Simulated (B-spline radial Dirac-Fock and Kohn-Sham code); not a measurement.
**Core-hole lifetimes of No⁴⁺**

System: the No⁴⁺ ion, configuration [Rn] 5f12.

Input of the calculation (task.json; shells as n, l, electrons):

```json
{"items": [{
  "Z": 102,
  "q": 4,
  "cfg": [[1, 0, 2], [2, 0, 2], [2, 1, 6], [3, 0, 2], [3, 1, 6], [3, 2, 10], [4, 0, 2], [4, 1, 6], [4, 2, 10], [4, 3, 14], [5, 0, 2], [5, 1, 6], [5, 2, 10], [5, 3, 12], [6, 0, 2], [6, 1, 6]],
  "A": 259,
  "rrms": 5.8989,
  "do": ["binding", "quiet", "decay"],
  "holes": ["K", "L1", "L2", "L3", "M1", "M2", "M3", "M4", "M5", "N1", "N2", "N3", "N4", "N5", "N6", "N7"]
}]}
```

Command: `python xray_run.py task.json out`

Level of theory: a relativistic independent-particle model: LDA orbitals of the hole state, radiative multipoles to third order, Auger rates from the Coulomb interaction with a continuum orbital, Dirac-Fock energies; a B-spline atomic structure program.

Partial widths are in eV. Coster-Kronig decay leaves a hole in the same principal shell; its rates are the weakest part of the model, often 1.5 to 2.5 times too large and more for N holes. Holes without an open Auger channel, or with an unreliable SCF state, are not listed.

| hole | radiative | Auger | Coster-Kronig | total | fluorescence yield | lifetime (fs) |
| --- | --- | --- | --- | --- | --- | --- |
| 1s | 137 | 2.53 | 0 | 139 | 0.982 | 0.00472 |
| 2s | 4.22 | 2.40 | 11.2 | 17.8 | 0.237 | 0.0369 |
| 2p1/2 | 7.09 | 3.17 | 2.62 | 12.9 | 0.551 | 0.0511 |
| 2p3/2 | 5.79 | 5.17 | 0 | 11.0 | 0.528 | 0.0601 |
| 3s | 0.224 | 1.91 | 18.2 | 20.3 | 0.0111 | 0.0324 |
| 3p1/2 | 0.230 | 2.00 | 13.9 | 16.2 | 0.0143 | 0.0407 |
| 3p3/2 | 0.261 | 3.07 | 9.21 | 12.5 | 0.0208 | 0.0525 |
| 3d3/2 | 0.364 | 4.25 | 0.503 | 5.12 | 0.0711 | 0.129 |
| 3d5/2 | 0.331 | 4.60 | 0 | 4.93 | 0.0672 | 0.133 |
| 4s | 0.0162 | 0.654 | 12.4 | 13.1 | 0.00124 | 0.0504 |
| 4p1/2 | 0.0189 | 0.700 | 11.6 | 12.3 | 0.00153 | 0.0534 |
| 4p3/2 | 0.0124 | 0.822 | 9.02 | 9.85 | 0.00126 | 0.0668 |
| 4d3/2 | 0.00889 | 0.968 | 5.36 | 6.34 | 0.00140 | 0.104 |
| 4d5/2 | 0.00695 | 1.11 | 5.01 | 6.13 | 0.00113 | 0.107 |
